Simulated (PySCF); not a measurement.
Species: Pd(PH3)2(CO)2, C2H6O2P2Pd (singlet state).
SMILES: `[O+]#[C-]->[Pd](<-[PH3])(<-[PH3])<-[C-]#[O+]`

A linear-response calculation (PySCF, def2-SVPD basis, gas phase, vertical, core orbitals frozen in the response) gave these numbers; the functional is withheld.

Orbital energies (eV): HOMO-3 -9.65, HOMO-2 -8.05, HOMO-1 -7.70, HOMO -7.59, LUMO 0.23, LUMO+1 0.46, LUMO+2 1.14.

```csv
state,E (eV),f,"main configurations (H = HOMO, L = LUMO)"
S1,4.42,0.026,"H-1→L (75%), H→L (8%)"
S2,4.66,0.017,"H-2→L (39%), H→L (33%)"
S3,4.67,0.013,"H-2→L (49%), H→L (26%)"
S4,4.86,0.091,"H→L+1 (59%), H→L+2 (20%)"
S5,5.08,0.0026,"H-2→L+1 (33%), H→L+3 (32%), H-2→L+2 (14%)"
S6,5.09,0.115,"H-1→L+1 (49%), H→L (17%), H-1→L+2 (10%)"
```

Triplets (Tamm–Dancoff): T1 4.02 eV, H→L (83%); T2 4.07 eV, H-1→L (85%); T3 4.29 eV, H-2→L (87%); T4 4.39 eV, H-1→L+1 (46%), H-1→L+2 (23%).

Vertical ionisation energy by ΔSCF with the same functional: 7.94 eV. Mean static polarisability: 124.4 au.

Orbitals of the list HOMO-3 to LUMO+2 that lie within 0.01 eV of each other are written together with a slash and their weights summed (≥ marks a lower bound); for degenerate orbitals outside that list single weights are arbitrary.

Task: Which of these was used?
A. PBE
B. CAM-B3LYP
C. HF
D. B3LYP

Result: B. CAM-B3LYP is range-separated, 19% exact exchange at short range and 65% at long range (ω = 0.33 bohr⁻¹). In this run −ε(HOMO) = 7.59 eV differs from the ΔSCF value by -0.36 eV, and S1 differs from the orbital gap of 7.82 eV by -3.39 eV. The ratio −ε(HOMO)/IP is 0.96. Usual ranges for neutral molecules in this basis: 0.85 to 0.93 with CAM-B3LYP, 0.5 to 0.7 with PBE, 0.67 to 0.83 with B3LYP; with Hartree–Fock the ratio is 1 or more (Koopmans' value less the relaxation energy is the ΔSCF value). The other options: PBE, a GGA without exact exchange; HF, time-dependent Hartree–Fock, 100% exact exchange; B3LYP, a global hybrid with 20% exact exchange.

Computed, not measured: PySCF 2.14.0, density-fitted response routines, TDDFT CAM-B3LYP/def2-SVPD, vertical, gas phase, core orbitals frozen in the response, def2 core potentials past Kr. Geometry: PBE0-D3(BJ)/def2-SVP; no solvent, vibrations or thermal averaging. Spin–orbit coupling is left out.

The run took 14 min wall, 11 min CPU (with the writing of density and orbital grids) on an Intel Xeon at 2.50 GHz with one thread, on a shared host, and the process peaked at 1.3 GiB of memory.
